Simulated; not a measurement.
Species: Fl54+. Configuration: [Xe] 4f4 6s2 (not the ground configuration). Method: scalar-relativistic Kohn-Sham, PBE, spin-polarised, spherical densities, point nucleus; open shells are filled with parallel spins first (spin-orbit coupling, left out, can overturn this in heavy ions); computed with a radial shooting solver on a logarithmic mesh with Libxc functionals.

Radial electron density D(r) = 4 pi r^2 rho(r):

```
   r/bohr * D(r) (the largest magnitude, 242, reaches the edge; | marks zero)
 0.001663 |                          *
 0.002165 |                                *
  0.00282 |                                    *
 0.003672 |                                        *
 0.004781 |                                         *
 0.006225 |                                        *
 0.008171 |                                    *
  0.01064 |                                  *
  0.01385 |                                   *
  0.01804 |                                         *
  0.02349 |                                                  *
  0.03059 |                                                      *
  0.03983 |                                                *
  0.05228 |                                          *
  0.06808 |                                               *
  0.08864 |                                                    *
   0.1154 |                                        *
   0.1503 |                            *
   0.1957 |                               *
   0.2548 |                         *
   0.3345 |             *
   0.4356 |       *
   0.5672 |   *
   0.7385 |*
   0.9616 *
    1.252 *
```

D(r) has 4 maxima, at r = 0.00478, 0.0296, 0.0852, 0.205 bohr, and minima at 0.0116, 0.0531, 0.156 bohr, inside which lie 1.76, 10.40, 29.55 electrons.

The calculation behind this took 0.4 s (wall time) on one thread (processor not recorded).
